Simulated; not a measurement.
A geometry relaxed with PBE0-D3(BJ)/def2-TZVP, charge 0, multiplicity 1:

```xyz
6

O      1.8550    -0.1462    -0.3186
C      0.6367    -0.0482     0.0195
Al    -1.2055     0.0864    -0.1309
H      2.4549    -0.1718     0.4541
H     -1.7621     1.5636    -0.0467
H     -1.9789    -1.2838     0.0226
```

### Question
Write the SMILES and the bond lengths and angles.

### Answer
`O[C][AlH2]`
Bond lengths (Å): O1–C2 1.268, O1–H4 0.979, C2–Al3 1.853, Al3–H5 1.581, Al3–H6 1.581. Bond angles (°): C2–O1–H4 112.4, O1–C2–Al3 159.9, C2–Al3–H5 114.4, C2–Al3–H6 114.6, H5–Al3–H6 129.2.
